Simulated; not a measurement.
Reaction (formal exchange of groups at a Ge–H bond): `[Cl][GeH3]` + `C#CNCN` → `C#[C][GeH2][Cl]` + `NCN`

Gas-phase electronic energies from the program, PBE0-D4/def2-TZVP geometries. CCSD(T)/CBS is the MP2 limit (def2-TZVPP, def2-QZVPP) plus CCSD(T) − MP2 in def2-TZVPP, frozen cores. Functionals use def2-TZVPP. B3LYP here is the variant with VWN-RPA as its local correlation; programs differ in this. For Ge outer-core shells are correlated without core-valence functions, which leaves a few kJ/mol of doubt a bond. Scalar relativity is left out up to krypton. Each species was taken in one conformer, which may not be the lowest.

`[Cl][GeH3]`:

```xyz
5

Cl   -0.177   -1.786   -0.870
Ge    0.014    0.144    0.070
H    -0.658    1.164   -0.854
H     1.512    0.422    0.227
H    -0.691    0.056    1.427
```

`C#CNCN`:

Cartesian coordinates in Å:
```
C -0.558 -0.781 -2.554
C -0.101 -0.661 -1.446
N 0.418 -0.462 -0.228
C -0.288 0.466 0.674
N 0.490 0.888 1.793
H -0.947 -0.893 -3.536
H 0.728 -1.308 0.230
H -0.559 1.328 0.062
H -1.218 0.019 1.046
H 0.650 0.143 2.457
H 1.384 1.261 1.502
```

`C#[C][GeH2][Cl]`:

```xyz
7

C    -0.074   -2.021   -0.248
C    -0.054   -0.832   -0.055
Ge   -0.034    1.030    0.271
Cl    0.887    1.987   -1.420
H    -0.088   -3.073   -0.424
H    -1.462    1.566    0.378
H     0.825    1.344    1.497
```

`NCN`:

```xyz
9

N    -0.321   -0.017    1.302
C    -0.424   -0.272   -0.112
N     0.785    0.064   -0.856
H     0.547   -0.406    1.652
H    -0.299    0.978    1.489
H    -1.321    0.252   -0.470
H    -0.601   -1.341   -0.259
H     0.753   -0.325   -1.792
H     0.882    1.068   -0.953
```

Q: Is it downhill or uphill in electronic energy at CCSD(T)/CBS, and by how much? (Best estimate.)

A: The calculation gave: Downhill: ΔE = -16.1 kcal/mol.

Q: What do these levels give: r2SCAN-D4, PBE0-D4, ωB97M-V, B3LYP, HF/def2-TZVPP, HF/def2-QZVPP? (Estimate.)

A: Computed: r2SCAN-D4 -11.7, PBE0-D4 -10.9, ωB97M-V -13.3, B3LYP -11.4, HF/def2-TZVPP -13.9, HF/def2-QZVPP -13.7 kcal/mol.

Largest T1 diagnostic among the species: 0.012.

In def2-TZVPP, CCSD(T) changes the Hartree–Fock value by −2.6 kcal/mol (the triples alone add −0.2 kcal/mol) and MP2 changes it by −3.1 kcal/mol. From PBE to PBE0 (25 % exact exchange), in def2-TZVPP and without D4, ΔE moves by −0.7 kcal/mol.

Wall-clock times of runs on species here (5 to 11 atoms): PBE0-D4/def2-TZVPP single point (4 runs), 1.1 to 2 s each on 2 to 4 threads; r2SCAN-D4/def2-TZVPP single point (4 runs), 1.8 to 3.8 s each on 2 to 4 threads; wB97M-V/def2-TZVPP single point (4 runs), 3.7 to 8.5 s each on 2 to 4 threads; MP2/def2-QZVPP single point (4 runs), 6 to 19 s each on 2 to 4 threads; CCSD(T)/def2-TZVPP single point (4 runs), 4.3 s to 1.9 min each on 2 to 4 threads; PBE0-D4/def2-TZVP vibrational analysis (3 runs), 14 to 65 s each on 2 threads. They ran on Arm Neoverse V1 or Arm Neoverse V2 (where recorded). Some hosts were shared, and the program was a development build.
